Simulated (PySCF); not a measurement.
# Electron correlation in Po (polonium, neutral)

[Xe] 4f14 5d10 6s1 6p4 7s1, high-spin 5P determinant (an excited configuration). Calculation: PySCF 2.14, in x2c-TZVPPall with one added diffuse shell each of s, p, d, f type (12s8p7d4f, 99 functions); the spin-free X2C one-electron Hamiltonian (Gaussian nucleus). Frozen: [Kr] 4d10 4f14; 24 electrons correlated.

MP2 pair energies summed by pair of shells (mhartree):

| pair | energy | share (%) |
| --- | --- | --- |
| 5d-5d | -230.82 | 42.3 |
| 5d-6p | -91.55 | 16.8 |
| 5p-5d | -61.84 | 11.3 |
| 6p-6p | -47.86 | 8.8 |
| 6p-7s | -22.33 | 4.1 |
| 5d-6s | -20.84 | 3.8 |
| 5p-5p | -18.86 | 3.5 |
| 5s-5d | -14.87 | 2.7 |
| 6s-6p | -7.64 | 1.4 |
| 5p-6p | -7.53 | 1.4 |
| 5s-5p | -7.52 | 1.4 |
| 5d-7s | -6.66 | 1.2 |
| 5p-6s | -3.83 | 0.7 |
| 5s-5s | -1.77 | 0.3 |
| 5s-6p | -0.69 | 0.1 |
| 5p-7s | -0.56 | 0.1 |
| 5s-6s | -0.42 | 0.1 |
| 6s-7s | -0.27 | 0.1 |
| 5s-7s | -0.05 | 0.0 |

Total MP2 correlation energy: -545.93 mhartree.

Same-spin part -202.53 and opposite-spin part -343.40 mhartree; SCS-MP2 scales them by 1/3 and 6/5 to -479.59 mhartree.

This basis was not built for core-valence correlation, so the inner-shell part is incomplete.

Spin-orbit coupling is strong in this species, so the high-spin LS determinant is a model state.
